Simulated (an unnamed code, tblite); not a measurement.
Removing and adding an electron: Au(NCMe)Br (C2H3AuBrN). Total charge 0; singlet. Geometry: PBE-D4/def2-SVP. The unnamed code, gas phase; energy differences of separate SCF runs; the oxidised species was run as a doublet alone; the reduced species was run as a doublet alone.

```xyz
8

Au   -2.522   -1.170   -0.240
N    -0.729   -0.336   -0.075
C     0.328    0.153    0.028
C     1.638    0.760    0.155
H     2.191    0.684   -0.803
H     2.224    0.247    0.944
H     1.540    1.831    0.425
Br   -4.670   -2.169   -0.434
```

In the def2 sets Au takes a core potential; there is no spin–orbit coupling. The xTB rows come from tblite. Correlated methods freeze 12 core orbitals; core or outer-core shells of Au, Br are correlated, in sets that lack core-valence functions. The rows differ in basis, and correlated rows in double-zeta sets carry the largest basis error. HOMO above LUMO, or a gap near zero within one spin, warns that the state may not be the lowest or that an electron is smeared out.

Estimate orbital energies and vertical ionisation energies and electron affinities at: GFN1-xTB; GFN2-xTB; HF/def2-SVP; PBE-D4/def2-TZVP; PBE-D4/def2-TZVPD; r2SCAN-D4/def2-TZVP; r2SCAN-D4/def2-TZVPD; PBE0-D4/def2-TZVP; PBE0-D4/def2-TZVPD; MP2/def2-SVP; CCSD/def2-SVP; CCSD(T)/def2-SVP.


| level | −HOMO (eV) | vertical IE (eV) | −LUMO (eV) | vertical EA (eV) | HOMO–LUMO gap (eV) | IE − EA (eV) | remarks |
| --- | --- | --- | --- | --- | --- | --- | --- |
| GFN1-xTB | 10.15 | 13.55 | 7.39 | 3.98 | 2.76 | 9.56 | – |
| GFN2-xTB | 9.57 | 13.18 | 7.79 | 4.00 | 1.78 | 9.18 | – |
| HF/def2-SVP | – | 7.69 | – | – | – | – | – |
| PBE-D4/def2-TZVP | 5.61 | 8.68 | 2.02 | – | 3.59 | – | gap within one spin near zero (+1 doublet) |
| PBE-D4/def2-TZVPD | 5.65 | – | 2.05 | -0.13 | 3.59 | – | HOMO above zero (-1 doublet), gap within one spin near zero (-1 doublet) |
| r2SCAN-D4/def2-TZVP | 5.82 | 8.75 | 1.83 | – | 3.99 | – | – |
| r2SCAN-D4/def2-TZVPD | 5.85 | – | 1.85 | -0.23 | 4.00 | – | HOMO above zero (-1 doublet) |
| PBE0-D4/def2-TZVP | 6.68 | 8.77 | 1.10 | – | 5.58 | – | – |
| PBE0-D4/def2-TZVPD | 6.71 | – | 1.13 | -0.21 | 5.58 | – | HOMO above zero (-1 doublet) |
| MP2/def2-SVP | – | 8.74 | – | – | – | – | – |
| CCSD/def2-SVP | – | 8.47 | – | – | – | – | – |
| CCSD(T)/def2-SVP | – | 8.50 | – | – | – | – | – |

   A HOMO above zero means that the electron is unbound at that level or that self-interaction error raises the level; the energy of removing that electron tells which. Raw xTB energy differences between charge states are shifted by several eV; the methods need an empirical correction for them. A negative affinity means that the extra electron isn't bound; its size then hangs on the basis.

Cost (inputs of 8 atoms), wall time on Arm Neoverse V2: PBE-D4/def2-TZVP single point in the unnamed code (2 runs), 1.9 to 17 s each on 4 threads; PBE-D4/def2-TZVPD single point in the unnamed code (2 runs), 2.7 to 37 s each on 4 threads; PBE0-D4/def2-TZVPD single point in the unnamed code (2 runs), 4.1 to 50 s each on 4 threads; r2SCAN-D4/def2-TZVPD single point in the unnamed code (2 runs), 6 to 81 s each on 4 threads; CCSD(T)/def2-SVP single point in the unnamed code (2 runs), 24 s to 2 min each on 4 threads. The hosts were shared, and the unnamed code was a development build.
